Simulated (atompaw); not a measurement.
# Pseudopotential generation for manganese (Mn): PAW (atompaw), LDA (PW92), scalar-relativistic.

atompaw 4.2.0.5 was run on this input:

```
Mn 25
LDA-PW scalarrelativistic loggrid 1500 logderivrange -3 5 201
4 4 3 0 0 0
4 0 1
4 1 1
3 2 5
0 0 0
c
c
c
v
c
c
v
v
2
3.00 2.20 2.25 2.25
y
-0.15
n
y
0.2
n
y
-0.2
n
bloechl sinc
3 1 ultrasoft
PWSCFOUT
UPFDX 0.0125d0 UPFXMIN -7.d0 UPFZMESH 25.d0
END
```

Command:

```bash
atompaw < Mn.input > Mn.log
```

The program printed (summary file):

```
[... start of the log left out ...]
   Valence                  :     -119.03900670090097

 PAW parameters:
       lmax =            2
         rc =    3.0008714927452780
        irc =         1103
   rc_shape =    2.2097719846193598
    rc_vloc =    2.2652875454899202
    rc_core =    2.2652875454899202
   Vloc: Non norm-conserving form with l= 3;e=   1.0000E+00
   Projector type: Bloechl + Gram-Schmidt ortho.
   Sinc^2 compensation charge shape zeroed at   2.2098E+00

 Number of basis functions     6
 No.   n  nodes  l      Energy         Cp coeff         Occ
  1    4    3    0   -0.4616915E+00 -0.5393308E+01  0.1000000E+01
  2  999    4    0   -0.1500000E+00  0.1672352E+01  0.0000000E+00
  3    4    2    1   -0.1645834E+00 -0.4382609E+01  0.1000000E+01
  4  999    3    1    0.2000000E+00  0.5985781E+01  0.0000000E+00
  5    3    0    2   -0.6294750E+00  0.5193499E+01  0.5000000E+01
  6  999    1    2   -0.2000000E+00  0.7751738E+01  0.0000000E+00

 Eigenvalues of overlap operator (in the basis of projectors):
    1       -9.44410212E-03
    2       -2.18237521E-04
    3        7.27907912E-01
    4        1.39291890E+00
    5        3.15476211E+00
    6        1.91426503E+01

The overlap operator has at least one negative eigenvalue!
It might be not positive definite...
Program is stopping.
This probably means that your projectors are too similar
or that your PAW basis is incomplete.
Advice: try to change your input parameters (f.i. : reference energies).
```

The run stopped because the overlap operator built from these waves and projectors is not positive definite.

The run took about 7.1 s on one core of a shared server CPU.
